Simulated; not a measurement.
```xyz
12

B     0.440    0.034    1.206
C    -0.793    0.799    0.432
As    0.324    0.804   -1.145
N     0.982   -0.749   -0.139
O    -0.638   -0.039   -2.391
H     1.335    0.808    1.487
H     0.177   -0.728    2.105
H    -1.683    0.179    0.278
H    -1.094    1.789    0.771
H     1.970   -0.962   -0.203
H     0.453   -1.583   -0.372
H    -1.474   -0.352   -2.030
```

The species carries charge 0 and has multiplicity 1. The bonds changed during the relaxation, so this is another structure than the one it started from.

Problem. List the CAM-B3LYP/def2-TZVPP orbital energies in eV (the Gaussian-basis code of the program). (Best estimate.)

Solution. Computed: Occupied: -11591.32, -1467.93, -1312.58, -1312.55, -1312.49, -522.99, -392.72, -278.21, -193.42, -184.23, -140.70, -140.62, -140.41, -47.94, -47.90, -47.74, -47.68, -47.63, -29.87, -27.03, -21.62, -18.30, -16.53, -16.32, -14.99, -13.25, -13.01, -11.95, -11.27, -10.67, -10.24, -9.49, -8.33. Lowest empty: 0.44, 1.00, 1.48, 2.19, 2.79, 2.87, 3.68, 3.94.
